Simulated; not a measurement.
All-electron atom: Ra81+ in [He] 2s2 2p3 (the NIST ground configuration).

Method: Dirac Kohn-Sham, LB94 model potential, spin-unpolarised, spherical densities, finite nucleus; open shells fill j = l - 1/2 first; Fermi nuclear charge, rms radius 5.7211 fm; computed with a radial shooting solver on a logarithmic mesh with Libxc functionals.

Energy parts (hartree):
kinetic: 17986.4133
electron-nucleus: -32248.9301
Hartree: 584.0134
(The LB94 potential has no energy functional, so no total or exchange-correlation energy is given.)

Orbitals (lengths in bohr, moments of r in powers of bohr):
orbital,occ.,eigenvalue (hartree),<r>,<r^4>
1s1/2,2,-4185.727,0.01452,2.437e-07
2s1/2,2,-1023.655,0.05891,0.00003038
2p1/2,2,-1007.933,0.04767,0.00001707
2p3/2,1,-886.5605,0.05682,0.00002939
3s1/2,0,-432.4121,0.1407,0.0007634
3p1/2,0,-427.5480,0.1301,0.0006056
3p3/2,0,-392.3645,0.1433,0.0008607

The highest occupied level is 2p3/2 at -24125 eV. The density falls to 0.001 e/bohr^3 at r = 0.25 bohr. Summed over all electrons, <r^2> = 0.01855 bohr^2, which gives a Langevin (diamagnetic) susceptibility term of -0.0147 x 10^-6 cm^3/mol.

The calculation behind this needed 0.07 s on one thread (processor not recorded).
